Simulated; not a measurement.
`[CH3][SnH2][GaH2]` + `CB[TeH]` → `CB[Te]C` + `[GaH2][SnH3]`  (substitution at a C–Sn bond)

Computed with an electronic-structure code on PBE0-D4/def2-TZVP structures; ΔE is electronic, products minus reactants. CCSD(T)/CBS adds triple-zeta CCSD(T) − MP2 to the extrapolated MP2 energy (def2 sets, frozen cores). Functionals use def2-TZVPP. B3LYP here is the variant with VWN-RPA as its local correlation; programs differ in this. def2 core potentials past Kr. For Ga, Sn, Te outer-core shells are correlated without core-valence functions, which leaves a few kJ/mol of doubt a bond. Scalar relativity is left out up to krypton. Each species was taken in one conformer, which may not be the lowest.

```csv
level,ΔE (kJ/mol)
B2PLYP,16.2
B3LYP,16.3
HF/def2-TZVPP,18.2
CCSD/CBS(def2),17.9
```

Problem. What does CCSD(T)/CBS give? (Estimate.)

Solution. The calculation gave: +16.7 kJ/mol. The listed levels differ from it by -0.5, -0.4, 1.5, 1.2 kJ/mol.

Largest T1 diagnostic among the species: 0.014.

CCSD(T)/CBS has its own doubt, a few kJ/mol and more with outer-core shells, so smaller differences from it don't rank the levels.

Wall-clock times of runs on species here (7 to 11 atoms): PBE0-D4/def2-TZVPP single point (4 runs), 2.3 to 6 s each; CCSD(T)/def2-TZVPP single point (4 runs), 32 s to 9.9 min each. They ran on 2 to 4 threads of various Arm Neoverse and Intel Xeon processors. The hosts were shared, so the times are rough. The program was a development build.
